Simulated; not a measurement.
System: AlHF2, charge 0, singlet. AlHF2 (SMILES [F][AlH][F]).
B3LYP-D3(BJ)/def2-TZVP minimum from the program:
```
Al
F 1 1.6442
F 1 1.6442 2 117.93
H 1 1.5535 2 121.03 3 180.00
```

Atomisation energy term by term, kcal/mol (programs: the program). Open shells are spin-unrestricted; no spin-orbit coupling. Correlated methods leave the cores frozen. Rows without X2C or -DK are non-relativistic. CBS(X,Y): correlation extrapolated as X^-3, Hartree-Fock from the larger set (Q,5: extrapolated as (X+1)exp(-9√X)). A bracket is a step between two methods taken in the basis named. 'core' is core correlation in cc-pwCVTZ (1s frozen past Ne), 'X2C' scalar relativity in cc-pVTZ-DK, both at CCSD(T). Where a partner has so few electrons that a lower coupled-cluster level is exact, that level stands in.

```json
[
 {"term": "Hartree-Fock", "basis": "CBS(cc-pV(Q+d)Z,cc-pV(5+d)Z)", "kcal/mol": "274.11"},
 {"term": "CCSD correlation", "basis": "CBS(cc-pV(Q+d)Z,cc-pV(5+d)Z)", "kcal/mol": "82.41"},
 {"term": "(T)", "basis": "CBS(cc-pV(Q+d)Z,cc-pV(5+d)Z)", "kcal/mol": "5.70"},
 {"term": "CCSDT(Q) - CCSD(T)", "basis": "cc-pV(T+d)Z", "kcal/mol": "-0.13"},
 {"term": "core correlation", "basis": "cc-pwCVTZ", "kcal/mol": "-0.70"},
 {"term": "scalar relativity", "basis": "X2C, cc-pVTZ-DK", "kcal/mol": "-0.95"},
 {"term": "minus zero-point energy", "basis": "B3LYP-D3(BJ)/def2-TZVP, harmonic", "kcal/mol": "-7.36"},
 {"term": "sum: D0", "basis": "", "kcal/mol": "353.1"}
]
```

The step beyond CCSD(T) by other levels: CCSDT(Q) in cc-pV(D+d)Z 0.41 kcal/mol.
